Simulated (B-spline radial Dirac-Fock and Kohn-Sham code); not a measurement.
Compton profile of No⁵⁴⁺

System: the No⁵⁴⁺ ion in the configuration [Kr] 4d10 4f2.

Model: the impulse approximation on configuration-average Dirac-Fock orbitals. Program: a radial atomic solver. pz is in atomic units of momentum; subshell profiles are per electron, for a selection of subshells; open shells are spread over both j values by their weights.

```csv
pz,J total,J 1s1/2,J 3d3/2,J 3d5/2,J 4f7/2
0,1.690,0.00624,0.0210,0.0219,0.0340
0.8,1.684,0.00624,0.0210,0.0219,0.0340
1,1.680,0.00624,0.0210,0.0219,0.0340
1.2,1.676,0.00624,0.0210,0.0219,0.0340
1.4,1.671,0.00624,0.0210,0.0219,0.0340
1.6,1.666,0.00624,0.0210,0.0219,0.0340
1.8,1.659,0.00624,0.0210,0.0219,0.0340
2,1.652,0.00624,0.0210,0.0219,0.0340
2.5,1.630,0.00624,0.0210,0.0219,0.0340
3,1.603,0.00623,0.0210,0.0219,0.0340
4,1.531,0.00622,0.0210,0.0218,0.0340
5,1.439,0.00621,0.0210,0.0218,0.0339
7,1.207,0.00618,0.0209,0.0217,0.0329
10,0.8517,0.00612,0.0203,0.0210,0.0277
15,0.4933,0.00597,0.0173,0.0175,0.0138
20,0.3219,0.00577,0.0125,0.0122,0.00504
30,0.1480,0.00524,0.00463,0.00417,0.000544
40,0.07436,0.00463,0.00145,0.00120,6.74e-05
60,0.02505,0.00337,0.000155,0.000110,2.05e-06
100,0.006300,0.00158,4.85e-06,2.54e-06,< 1e-6
```

J(0) = 1.690. The 4d5/2 subshell gives the largest part, 16 %.

Mean momentum ⟨p⟩ by subshell (a.u.): 1s1/2 138, 2s1/2 48.9, 2p1/2 62.8, 2p3/2 46.7, 3s1/2 23.9, 3p1/2 28.3, 3p3/2 23.6, 3d3/2 28.3, 3d5/2 27.0, 4s1/2 13.9, 4p1/2 15.6, 4p3/2 13.8, 4d3/2 15.6, 4d5/2 15.1, 4f5/2 17.0, 4f7/2 16.8.

Values without a named source are computed, but for edge energies of neutral atoms, which are taken from tables.
